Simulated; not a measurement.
Cf2+, 96 electrons, occupied as [Xe] 4f14 5d10 5f10 6s1.75 6p6 6f0.25 (fractional occupations, a model configuration).

All-electron calculation, scalar-relativistic Kohn-Sham, LDA (Slater exchange, Perdew-Wang correlation), spin-polarised, spherical densities, finite nucleus; open shells are filled with parallel spins first (spin-orbit coupling, left out, can overturn this in heavy ions); Fermi nuclear charge, rms radius 5.84 fm (estimated from 0.836 A^(1/3) + 0.57 fm). Program: a radial shooting solver on a logarithmic mesh with Libxc functionals.

Energy parts (eV):
part                       energy
total                  -895141.50
kinetic                1081631.23
electron-nucleus      -2291621.11
Hartree                 328829.60
exchange-correlation    -13981.22

Orbitals (lengths in bohr, moments of r in powers of bohr; r(90%) holds 90 % of the orbital's charge):
| orbital | occ. | eigenvalue (eV) | r(90%) | <1/r> | <r> |
|---|---|---|---|---|---|
| 1s up | 1 | -135405.1 | 0.0231 | 137.9 | 0.01241 |
| 1s down | 1 | -135405.1 | 0.0231 | 137.9 | 0.01241 |
| 2s up | 1 | -25966.77 | 0.0815 | 32.56 | 0.05202 |
| 2s down | 1 | -25966.73 | 0.0815 | 32.56 | 0.05202 |
| 2p up | 3 | -21080.09 | 0.0809 | 26.20 | 0.04936 |
| 2p down | 3 | -21080.04 | 0.0809 | 26.20 | 0.04936 |
| 3s up | 1 | -6699.029 | 0.198 | 11.93 | 0.1344 |
| 3s down | 1 | -6698.515 | 0.198 | 11.93 | 0.1344 |
| 3p up | 3 | -5362.135 | 0.210 | 10.16 | 0.1401 |
| 3p down | 3 | -5361.598 | 0.210 | 10.16 | 0.1401 |
| 3d up | 5 | -4309.393 | 0.198 | 9.354 | 0.1279 |
| 3d down | 5 | -4308.954 | 0.198 | 9.354 | 0.1278 |
| 4s up | 1 | -1778.989 | 0.413 | 5.228 | 0.2891 |
| 4s down | 1 | -1778.600 | 0.413 | 5.227 | 0.2891 |
| 4p up | 3 | -1343.225 | 0.453 | 4.518 | 0.3142 |
| 4p down | 3 | -1342.860 | 0.453 | 4.518 | 0.3142 |
| 4d up | 5 | -942.8040 | 0.479 | 4.078 | 0.3249 |
| 4d down | 5 | -942.4024 | 0.479 | 4.079 | 0.3248 |
| 4f up | 7 | -532.4254 | 0.485 | 3.741 | 0.3157 |
| 4f down | 7 | -531.8766 | 0.485 | 3.741 | 0.3156 |
| 5s up | 1 | -418.9074 | 0.831 | 2.411 | 0.5894 |
| 5s down | 1 | -417.2843 | 0.830 | 2.415 | 0.5887 |
| 5p up | 3 | -279.7719 | 0.948 | 2.056 | 0.6673 |
| 5p down | 3 | -277.7679 | 0.947 | 2.060 | 0.6664 |
| 5d up | 5 | -144.2243 | 1.12 | 1.721 | 0.7738 |
| 5d down | 5 | -141.9106 | 1.12 | 1.725 | 0.7727 |
| 6s up | 1 | -74.0531 | 1.84 | 1.023 | 1.296 |
| 6s down | 0.75 | -71.8981 | 1.86 | 1.017 | 1.303 |
| 6p up | 3 | -41.5092 | 2.35 | 0.7944 | 1.626 |
| 6p down | 3 | -39.9385 | 2.38 | 0.7835 | 1.646 |
| 5f up | 7 | -21.8603 | 1.86 | 1.154 | 1.159 |
| 5f down | 3 | -19.6174 | 1.92 | 1.140 | 1.183 |
| 6f up | 0.25 | -5.0954 | 9.88 | 0.1723 | 6.827 |
| 6f down | 0 | -4.8630 | 10.2 | 0.1694 | 6.993 |

The highest occupied level is 6f up at -5.095 eV. Summed over all electrons, <r^2> = 65.76 bohr^2, which gives a Langevin (diamagnetic) susceptibility term of -52.1 x 10^-6 cm^3/mol. The electron density at the nucleus is 1.144e+07 e/bohr^3 (large components only). Spin moment in Bohr magnetons: 4.5. The spin density at the nucleus is 658.9 e/bohr^3 (1s 1.9, 2s -2.6, 3s -13.2, 4s 9.4, 5s -49.4, 6s 712.7). The density falls to 0.001 e/bohr^3 at r = 3.56 bohr.

Timing: the calculation behind this needed 0.26 s of wall time on one thread (processor not recorded).
